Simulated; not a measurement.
```yaml
crystal:
  periodic: [false, false, false]
  atoms:
    - {symbol: Cu, position_ang: [-0.820044, -1.410243, -0.069251]}
    - {symbol: N, position_ang: [0.950659, -0.529870, -0.154040]}
    - {symbol: C, position_ang: [2.368262, -0.688753, -0.293064]}
    - {symbol: C, position_ang: [0.370367, 0.655712, 0.031531]}
    - {symbol: C, position_ang: [1.146654, 1.941734, 0.093190]}
    - {symbol: N, position_ang: [-0.952712, 0.555074, 0.144315]}
    - {symbol: C, position_ang: [-1.829351, 1.673531, 0.339344]}
    - {symbol: H, position_ang: [2.795473, -0.103373, -1.133985]}
    - {symbol: H, position_ang: [2.602201, -1.745788, -0.489893]}
    - {symbol: H, position_ang: [2.935425, -0.399785, 0.617328]}
    - {symbol: H, position_ang: [1.650956, 2.128325, -0.870161]}
    - {symbol: H, position_ang: [1.937555, 1.875328, 0.858208]}
    - {symbol: H, position_ang: [0.506303, 2.803450, 0.322833]}
    - {symbol: H, position_ang: [-2.868166, 1.314276, 0.392121]}
    - {symbol: H, position_ang: [-1.790502, 2.414025, -0.486270]}
    - {symbol: H, position_ang: [-1.636644, 2.226784, 1.282018]}
    - {symbol: C, position_ang: [-2.273728, -2.674890, -0.052760]}
    - {symbol: C, position_ang: [-1.187081, -3.295856, -0.222125]}
    - {symbol: H, position_ang: [-3.348082, -2.572475, 0.062818]}
    - {symbol: H, position_ang: [-0.557564, -4.167206, -0.372166]}
basis:
  gaussian: {orbitals: def2-TZVPD, initial_orbitals: start.molden}
hamiltonian: {xc: {name: wB97X-V}}
scf: {omitted_lower_state_checks: [starts]}
output: {orbitals: {seedname: orbitals}}
```

The file start.molden holds the orbitals of an earlier run on this structure, at another level or in another basis.

```sh
$ dft run in.yaml --threads 4 --pin off --events-out ev --progress --plain --max-ram 4787MiB
```

**Question.** Does this run fit into the memory that it is given?

**Answer.** No. It has 443 basis functions, and the program plans for 6 GiB where 5 GiB are given.

Run time: the wB97X-V/def2-TZVPD single point behind this (20 atoms in its input) lasted 14 s of wall time on 4 threads of Arm Neoverse V1. The host was shared with other jobs. The program was a development build.
